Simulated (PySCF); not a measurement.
# 29Si chemical shifts

- GIAO PBE0/pcSseg-1 shieldings
- structure optimised with GFN2-xTB
- program: PySCF
- rapidly exchanging positions averaged, no relativistic terms, one computed conformer, no solvent

Shieldings were converted by a linear fit to measured shifts: 29Si: δ = 279.94 − 0.822σ (rms 8.9 ppm, 72 shifts, 25.8 ppm with the 6 outliers that the fit left out vs TMS, solution or neat liquid). Occasional misses reach two or three times the rms, and more in compound classes unlike the fitted ones.

Task: Give the 29Si shifts of `N[Si@@H](C[SiH2][SiH3])C(F)F`, `[SiH3]P([SiH3])[SiH2]P`, `COC1CCP([SiH3])CC1`, `CC(=O)C[SiH2]O/C=C/F`, `C=CC1=C[P@@](C)(=S)C=C1[SiH3]`, `C[SiH](C)P1CCOCC1`, `C=C[SiH2]N([SiH3])[SiH2]C#N`, `[SiH3]c1cccc2c(Cl)nnn12`, `[SiH3]C[SiH2]c1ccccc1`.

Result: 
| compound | environment | δ (ppm) |
| --- | --- | --- |
| [NH2:1][Si@@H:2]([CH2:3][SiH2:4][SiH3:5])[CH:6]([F:7])[F:8] | Si2: silicon bonded to 2 C, N, H | -26.6 |
| [NH2:1][Si@@H:2]([CH2:3][SiH2:4][SiH3:5])[CH:6]([F:7])[F:8] | Si4: silicon bonded to C, Si, 2 H | -75.3 |
| [NH2:1][Si@@H:2]([CH2:3][SiH2:4][SiH3:5])[CH:6]([F:7])[F:8] | Si5: silicon bonded to Si, 3 H | -104.5 |
| [SiH3:1][P:2]([SiH3:3])[SiH2:4][PH2:5] | Si4: silicon bonded to 2 P, 2 H | -52.8 |
| [SiH3:1][P:2]([SiH3:3])[SiH2:4][PH2:5] | Si1/3: silicon bonded to P, 3 H (×2) | -75.1 |
| COC1CCP([SiH3])CC1 | silicon bonded to P, 3 H | -68.4 |
| CC(=O)C[SiH2]O/C=C/F | silicon bonded to C, O, 2 H | -23.4 |
| C=CC1=C[P@@](C)(=S)C=C1[SiH3] | silicon bonded to C, 3 H | -69.5 |
| C[SiH](C)P1CCOCC1 | silicon bonded to 2 C, P, H | -13.7 |
| [CH2:1]=[CH:2][SiH2:3][N:4]([SiH3:5])[SiH2:6][C:7]#[N:8] | Si3: silicon bonded to C, N, 2 H | -26.8 |
| [CH2:1]=[CH:2][SiH2:3][N:4]([SiH3:5])[SiH2:6][C:7]#[N:8] | Si5: silicon bonded to N, 3 H | -43.5 |
| [CH2:1]=[CH:2][SiH2:3][N:4]([SiH3:5])[SiH2:6][C:7]#[N:8] | Si6: silicon bonded to C, N, 2 H | -56.6 |
| [SiH3]c1cccc2c(Cl)nnn12 | silicon bonded to C, 3 H | -70.3 |
| [SiH3:1][CH2:2][SiH2:3][c:4]1[cH:5][cH:6][cH:7][cH:8][cH:9]1 | Si3: silicon bonded to 2 C, 2 H | -45.1 |
| [SiH3:1][CH2:2][SiH2:3][c:4]1[cH:5][cH:6][cH:7][cH:8][cH:9]1 | Si1: silicon bonded to C, 3 H | -67.0 |

Task: Match the shifts -20.3, -32.7, -76.3 ppm to `C=C[P@@](=C)(C[SiH3])COC`, `O=C/C=C(\CCF)[SiH2]O`, `C=C1[C@@H](CO)[C@@H]1O[SiH2]F`.

Result: -20.3: O=C/C=C(\CCF)[SiH2]O (silicon bonded to C, O, 2 H); -32.7: C=C1[C@@H](CO)[C@@H]1O[SiH2]F (silicon bonded to F, O, 2 H); -76.3: C=C[P@@](=C)(C[SiH3])COC (silicon bonded to C, 3 H).

Time and hardware: 12 timed runs behind this (PBE0/pcSseg-1 NMR shielding; inputs of 15 to 24 atoms) took 35 s to 2.8 min of wall time each (median 66 s), on one thread of various Arm Neoverse and Intel Xeon processors (where recorded). Some hosts were shared with other jobs, which can slow a run.
